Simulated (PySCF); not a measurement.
Core levels of 2-Bromo-1,1,1,2-Tetrafluoroethane, C2HBrF4

Structure with atom numbers: `[F:1][C@H:2]([Br:3])[C:4]([F:5])([F:6])[F:7]`. Hydrogens are named by the atom that carries them.

Calculated values (PySCF integrals, density fitting): core levels, PBE0/pcJ-1 (dyall-v2z on Br), gas phase, Gaussian nuclear model, PBE0-D3(BJ)/def2-SVP geometry.

Spinor energies are not binding energies: they lack relaxation and carry the functional's self-interaction error, while the splittings of deep shells compare well with spectra.

Problem. List the spinor energies −ε of Br3 between 25 eV and 9 keV with their spin–orbit splittings (2c X2C, spin–orbit coupling included (SNSO)).

Solution. 
| shell | −ε (eV) | splitting (eV) |
| --- | --- | --- |
| 2s | 1754.7 |  |
| 2p1/2 | 1578.3 | 47.35 |
| 2p3/2 | 1530.9 |  |
| 3s | 247.68 |  |
| 3p1/2 | 185.98 | 6.94 |
| 3p3/2 | 179.03 |  |
| 3d3/2 | 72.05 | 1.09 |
| 3d5/2 | 70.96 |  |

Problem. What binding energies does ΔSCF with one localised hole give?

Solution. 
| atom | line | binding energy (eV) | −ε less binding energy (eV) | partner line (eV) |
| --- | --- | --- | --- | --- |
| Br3 | 3d5/2 | 76.79 | -5.84 | 3d3/2 77.89 |

−ε falls short of the binding energy where the functional's self-interaction lifts the orbital by more than relaxation lowers the ion. The partner line adds the orbital splitting. Absolute values are off by a few eV, shifts between compounds are better.

Run time: the PySCF run behind this (8 atoms in its input) needed 2 min (wall time) on one thread of Arm Neoverse V2, with a peak memory of 1.3 GiB. The host was shared with other jobs, which can slow a run.
